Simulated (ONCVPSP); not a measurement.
## Building the ONCV potential for Ba (Z = 56) (PBE, non-relativistic).

```
Element                 : barium (Ba)
Generator               : ONCVPSP 4.0.1
Type                    : optimised norm-conserving Vanderbilt (ONCV)
Functional              : PBE
Relativity              : non-relativistic
Frozen core             : [Kr] 4d10
Valence charge          : 10
Reference configuration : 5s2 5p6 6s2
Partial waves           : 5s+6s: rc 2.60 bohr, ncon 4, nbas 7, qcut 5.9 1/bohr, 2 projectors; 5p: rc 2.25 bohr, ncon 4, nbas 9, qcut 3.8 1/bohr, 2 projectors, debl 1.9 Ha; d scattering state at 0.23 Ha: rc 2.70 bohr, ncon 3, nbas 8, qcut 3.4 1/bohr, 2 projectors, debl 0.4 Ha; f scattering state at 0.06 Ha: rc 2.25 bohr, ncon 4, nbas 9, qcut 5.2 1/bohr, local
Local potential         : the f channel
Core correction         : Teter function fitted to the true core (icmod 2), fcfact 0.5
```

In the d channel the program set the typed energies aside and used 0.050, 0.450 Ha. In the f channel the program set the typed energies aside and used -0.034 Ha.

All-electron outer shells of the reference configuration (PBE, non-relativistic, ld1.x):

| shell | level (eV) | outermost node (bohr) | outermost maximum (bohr) |
| --- | --- | --- | --- |
| 5s | -31.40 | 0.83 | 1.53 |
| 5p | -18.95 | 0.87 | 1.69 |
| 6s | -3.13 | 2.05 | 4.32 |

(1) Estimate the cutoffs (Ha) at which the residual kinetic energy of the hardest occupied pseudo-wave falls to 1 and 0.1 mHa per electron.

(2) Does the potential have ghost states?

## Answers

(1) 9.8 Ha and 45 Ha. The cutoffs count occupied waves only; projector 1 of the f channel, the hardest unoccupied one, needs 66 Ha at the loose tolerance.

(2) Ghosts flagged at negative energy: s at -221.4 eV; no localised positive-energy state flagged. A true bound ghost makes a file unfit for plane-wave use.

4 of 4 tests not solved or not reliable.

The ONCVPSP run behind this took 4.4 s on one thread (processor not recorded).
